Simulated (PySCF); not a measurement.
W(CS)(CO)5, C6O5SW (singlet state).
Bonds: W1–C2, W1–C4, W1–C6, W1–C8, W1–C10, W1–C12, C2–S3, C4–O5, C6–O7, C8–O9, C10–O11, C12–O13.

Method: PBE0-D3(BJ)/def2-SVP geometry optimisation, gas phase, def2 core potentials past Kr (PySCF 2.14.0); density fitting, grid level 1; the optimiser is geomeTRIC in internal coordinates, started from a GFN2-xTB structure with every atom displaced at random (about 0.03 Å).

Geometry at step 2:
```
atom  x, y, z in Å
W1      0.0320   -0.0187   -0.0441
C2     -0.0701   -0.0082    1.9751
S3     -0.1428    0.0180    3.5206
C4      0.0525    0.0071   -2.1436
O5      0.0045    0.0184   -3.2825
C6      2.1060    0.0173   -0.0336
O7      3.2448    0.0381   -0.0138
C8     -2.0452   -0.0272   -0.0245
O9     -3.1795   -0.0204    0.0335
C10     0.0265    2.0535    0.0161
O11     0.0197    3.1921    0.0698
C12     0.0151   -2.0896   -0.0315
O13    -0.0329   -3.2325   -0.0193
```

**Question.** Give the atomic forces at this geometry.

**Answer.** 
| atom | Fx (eV/Å) | Fy (eV/Å) | Fz (eV/Å) |
| --- | --- | --- | --- |
| W1 | -0.133 | 0.157 | 0.013 |
| C2 | 0.223 | -0.052 | -0.017 |
| S3 | -0.054 | 0.002 | 0.071 |
| C4 | -0.153 | -0.053 | 0.065 |
| O5 | 0.078 | 0.024 | -0.145 |
| C6 | -0.234 | -0.098 | 0.153 |
| O7 | 0.279 | 0.027 | -0.027 |
| C8 | 0.670 | 0.018 | -0.026 |
| O9 | -0.657 | -0.010 | -0.009 |
| C10 | -0.033 | -0.139 | -0.082 |
| O11 | 0.008 | 0.190 | 0.032 |
| C12 | -0.065 | -0.334 | -0.063 |
| O13 | 0.071 | 0.267 | 0.036 |

The largest, 0.67 eV/Å, acts on C8 (O9 within 3 % of it); the rms over all components is 0.194 eV/Å. The forces sum to zero within rounding, as they must for an isolated molecule in no field.

**Question.** Give the force on C8 in Eh/bohr and in nN.

**Answer.** 0.671 eV/Å ÷ 51.422 = 0.01305 Eh/bohr, and 0.671 eV/Å × 1.602 = 1.08 nN.

**Question.** How far is this geometry from the end of the optimisation?

**Answer.** 0.019 eV above it, and 0.053 Å rms away after alignment. The bonds farthest from their final lengths, with half the difference of the two atoms' forces along the bond (positive lengthens):

| bond | now (Å) | final (Å) | force along bond (eV/Å) |
| --- | --- | --- | --- |
| C8–O9 | 1.136 | 1.141 | +0.66 |
| W1–C4 | 2.100 | 2.105 | -0.03 |
| W1–C12 | 2.071 | 2.076 | +0.24 |
| C12–O13 | 1.144 | 1.141 | -0.30 |
| W1–C10 | 2.073 | 2.075 | -0.15 |
| C6–O7 | 1.139 | 1.141 | +0.26 |

The angle farthest from its final value is C2–W1–C6, 92.6° against 89.4°.

The cost below is that of the whole optimisation. The run took 11 min wall on one thread, AMD EPYC (x86_64), shared host, and the process peaked at 1.1 GiB of memory.
